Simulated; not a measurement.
All-electron atom: Mc in [Rn] 5f14 6d10 7s2 7p2 7d1 (a chosen configuration; the ground configuration is not known). Calculated with a radial shooting solver on a logarithmic mesh with Libxc functionals: Dirac Kohn-Sham, PW91, spin-unpolarised, spherical densities, point nucleus; open shells fill j = l - 1/2 first.

Radial electron density D(r) = 4 pi r^2 rho(r):

r (bohr)  D(r) (e/bohr)
0.0031            199.6
0.003727          211.1
0.004444          217.5
0.005299          218.3
0.00637           213.0
0.007595          203.2
0.009057          191.3
0.0108            181.2
0.01298           177.3
0.01548           183.1
0.01846           198.2
0.02219           218.3
0.02646           232.2
0.03155           232.7
0.03792           217.9
0.04522           200.4
0.05392           196.0
0.0643            212.0
0.07729           235.4
0.09216           236.7
0.1099            208.6
0.1321            175.0
0.1575            170.9
0.1878            186.7
0.2258            181.0
0.2692            139.6
0.321             95.69
0.3828            79.48
0.4601            80.90
0.5487            74.73
0.6543            57.81
0.7865            40.22
0.9378            28.97
1.118             21.60
1.344             15.70
1.603             11.00
1.911             7.115
2.279             4.131
2.74              2.023
3.267            0.8776
3.895            0.3417
4.682            0.1402
5.583           0.09429
6.658           0.09973
8.003            0.1106
9.543            0.1078
11.38           0.08330
13.57           0.04638
16.31           0.01945
19.45          0.006940
23.19          0.001537
27.88         0.0001632

D(r) has 6 maxima, at r = 0.00497, 0.0291, 0.0851, 0.202, 0.464, 8.53 bohr, and minima at 0.0128, 0.0514, 0.147, 0.395, 5.81 bohr, inside which lie 2.30, 10.47, 30.19, 63.81, 114.15 electrons.

The run behind this took 0.21 s of wall time on one thread (processor not recorded).
